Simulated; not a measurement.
Species: Rh4+. Configuration: [Kr] 4d5. Calculated with a radial shooting solver on a logarithmic mesh with Libxc functionals: scalar-relativistic Kohn-Sham, TASK exchange with Perdew-Wang LDA correlation, spin-unpolarised, spherical densities, finite nucleus; meta-GGA in the generalised Kohn-Sham scheme; Fermi nuclear charge, rms radius 4.4945 fm.

Local quantities along the radius. ELF = 1/(1 + alpha^2) is the electron localisation function; alpha = (tau - tau_W)/tau_unif compares the Pauli kinetic energy density with that of the uniform gas; 4 pi r^2 rho is in e/bohr; -r V(r) is the screened charge that the Kohn-Sham potential presents (atomic units). tau is taken from the large components.

| r (bohr) | ELF | alpha | 4 pi r^2 rho | -r V(r) |
|---|---|---|---|---|
| 0.001703 | 1.000 | 0.02238 | 2.729 | 44.77 |
| 0.002272 | 0.999 | 0.02321 | 4.467 | 44.65 |
| 0.00303 | 0.999 | 0.02490 | 7.187 | 44.48 |
| 0.004009 | 0.999 | 0.02773 | 11.17 | 44.27 |
| 0.005348 | 0.999 | 0.03255 | 17.05 | 43.97 |
| 0.007132 | 0.998 | 0.04070 | 25.03 | 43.59 |
| 0.009437 | 0.997 | 0.05461 | 34.55 | 43.09 |
| 0.01259 | 0.993 | 0.08170 | 44.97 | 42.41 |
| 0.01679 | 0.981 | 0.1387 | 53.58 | 41.57 |
| 0.02221 | 0.934 | 0.2661 | 57.31 | 40.66 |
| 0.02963 | 0.748 | 0.5811 | 55.04 | 39.48 |
| 0.03951 | 0.417 | 1.183 | 50.01 | 37.71 |
| 0.05228 | 0.317 | 1.469 | 50.18 | 35.91 |
| 0.06973 | 0.522 | 0.9567 | 60.18 | 33.73 |
| 0.093 | 0.744 | 0.5870 | 71.14 | 31.12 |
| 0.1231 | 0.717 | 0.6289 | 67.37 | 28.33 |
| 0.1641 | 0.393 | 1.242 | 51.61 | 24.95 |
| 0.2189 | 0.347 | 1.373 | 47.77 | 21.60 |
| 0.2896 | 0.679 | 0.6882 | 56.20 | 18.30 |
| 0.3863 | 0.767 | 0.5514 | 48.47 | 15.09 |
| 0.5111 | 0.443 | 1.121 | 25.55 | 12.19 |
| 0.6817 | 0.205 | 1.972 | 14.42 | 9.745 |
| 0.9093 | 0.691 | 0.6685 | 15.25 | 7.899 |
| 1.203 | 0.742 | 0.5896 | 11.61 | 6.524 |
| 1.605 | 0.467 | 1.069 | 4.839 | 5.572 |
| 2.14 | 0.103 | 2.951 | 1.096 | 4.101 |
| 2.832 | 0.009 | 10.66 | 0.1421 | 4.087 |
| 3.777 | 0.000 | 58.44 | 0.008217 | 4.172 |
| 5.037 | 0.000 | 695.7 | 0.0001464 | 4.053 |

On this mesh the ELF has minima near r = 0.052, 0.19, 0.68 bohr, which separate the shells, and maxima near 0.11 (0.76), 0.39 (0.77), 1.1 (0.77).

The run behind this needed 0.15 s of wall time on one thread of Arm Neoverse N1. The host was shared, so the time is rough.
